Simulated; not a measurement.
Correlation energies from several functionals, in hartree. Species: Cs53+ [He]; Og [Rn] 5f14 6d10 7s2 7p6. Method: non-relativistic Kohn-Sham, exchange-only B88, spin-polarised, spherical densities, point nucleus; computed with a radial shooting solver on a logarithmic mesh with Libxc functionals. Every spin shell is full or empty, so the densities are truly spherical. Functionals are evaluated on that one density, not self-consistently.

| functional | Cs53+ | Og |
|---|---|---|
| PW92 | -0.30283 | -12.883 |
| VWN5 | -0.30344 | -12.931 |
| Chachiyo | -0.30205 | -12.759 |
| P86 | -0.25983 | -8.7816 |
| PW91 | -0.076918 | -8.3869 |
| SCAN | -0.045813 | -7.9052 |
| r2SCAN | -0.045813 | -7.9095 |
| B95 | -0.10971 | -9.8515 |
| Tao-Mo | -0.033587 | -7.7185 |

Time and hardware: of two timed runs behind this, the shorter needed 0.06 s of wall time and the longer 0.31 s, on one thread (processor not recorded).
